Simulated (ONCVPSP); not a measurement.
Cutoff test, molybdenum (Mo), ONCV

* Element: molybdenum (Mo)
* Generator: ONCVPSP 4.0.1
* Type: optimised norm-conserving Vanderbilt (ONCV)
* Functional: revPBE
* Relativity: scalar-relativistic
* Frozen core: [Ar] 3d10
* Valence charge: 14
* Reference configuration: 4s2 4p6 4d4 5s2
* Partial waves: 4s+5s: rc 1.75 bohr, ncon 4, nbas 8, qcut 6.3 1/bohr, 2 projectors; 4p: rc 1.90 bohr, ncon 4, nbas 8, qcut 9.1 1/bohr, 2 projectors, debl 0.9 Ha; 4d: rc 2.25 bohr, ncon 3, nbas 8, qcut 7.8 1/bohr, 2 projectors, debl 1.8 Ha
* Local potential: polynomial inside 1.50 bohr (lpopt 5, dvloc0 4 Ha)
* Core correction: polynomial model core, fcfact 0.4

In the p channel the program set the typed energies aside and used -1.509, 0.250 Ha.

Question: For each optimised wave give the share of its norm inside rc, the residual kinetic energy above qcut (Ha) and the cutoffs (Ha) for errors of 10, 1, 0.1 and 0.01 mHa per electron.

Answer:

| wave | norm inside rc | residual KE | 10 mHa | 1 mHa | 0.1 mHa | 0.01 mHa |
| --- | --- | --- | --- | --- | --- | --- |
| 4s | 0.940 | 3.5e-05 | 11.3 | 15.4 | 18.5 | 44.3 |
| 5s | 0.054 | 2.8e-05 | 6.6 | 14.1 | 17.9 | 27.9 |
| 4p | 0.921 | 9.7e-09 | 9.1 | 12.1 | 23.1 | 28.3 |
| p projector 2 | 0.108 | 5.1e-09 | 8.2 | 11.7 | 23.8 | 29.5 |
| 4d | 0.736 | 2.8e-09 | 13.1 | 17.2 | 20.7 | 23.5 |
| d projector 2 | 0.159 | 2.6e-08 | 13.9 | 18.3 | 21.9 | 24.9 |

The occupied waves need 17 Ha and 23 Ha for 1 and 0.1 mHa.

The ONCVPSP run behind this took 5.4 s (wall time) on one thread (processor not recorded).
